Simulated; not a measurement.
Isoelectronic series with 14 electrons, each ion in its NIST ground configuration. Calculated with a radial shooting solver on a logarithmic mesh with Libxc functionals: Dirac Kohn-Sham, PBE, spin-unpolarised, spherical densities, point nucleus; open shells fill j = l - 1/2 first. Total energies (hartree) and mean radii <r> (bohr) (* marks an orbital that is empty in some or all of the ions):

| ion | configuration | E (hartree) | 3p3/2* | 3p1/2 | 3s1/2 | 2p3/2 |
|---|---|---|---|---|---|---|
| Si | [Ne] 3s2 3p2 | -289.83876 | 2.800 | 2.791 | 2.164 | 0.5383 |
| Ti8+ | [Ne] 3s2 3p2 | -830.75013 | 0.9168 | 0.9121 | 0.8983 | 0.2885 |
| Zn16+ | [Ne] 3s2 3p2 | -1665.33817 | 0.5703 | 0.5650 | 0.5768 | 0.1969 |
| Sr24+ | [Ne] 3s2 3p2 | -2801.69745 | 0.4150 | 0.4088 | 0.4241 | 0.1493 |
| Pd32+ | [Ne] 3s2 3p2 | -4251.81588 | 0.3260 | 0.3188 | 0.3338 | 0.1201 |
| Xe40+ | [Ne] 3s2 3p2 | -6032.05227 | 0.2681 | 0.2598 | 0.2738 | 0.1002 |
| Sm48+ | [Ne] 3s2 3p2 | -8164.2505 | 0.2273 | 0.2178 | 0.2306 | 0.08588 |
| Yb56+ | [Ne] 3s2 3p2 | -10677.4906 | 0.1968 | 0.1861 | 0.1979 | 0.07500 |
| Pt64+ | [Ne] 3s2 3p2 | -13610.8541 | 0.1733 | 0.1612 | 0.1720 | 0.06644 |
| Rn72+ | [Ne] 3s2 3p2 | -17017.9649 | 0.1544 | 0.1408 | 0.1508 | 0.05953 |
| Pu80+ | [Ne] 3s2 3p2 | -20974.8915 | 0.1390 | 0.1237 | 0.1330 | 0.05381 |
| No88+ | [Ne] 3s2 3p2 | -25595.0376 | 0.1260 | 0.1089 | 0.1175 | 0.04900 |
| Ds96+ | [Ne] 3s2 3p2 | -31060.5093 | 0.1151 | 0.09565 | 0.1037 | 0.04490 |

Run times: 13 timed runs behind this took 0.05 to 0.06 s of wall time each (median 0.05 s), on one thread (processor not recorded).
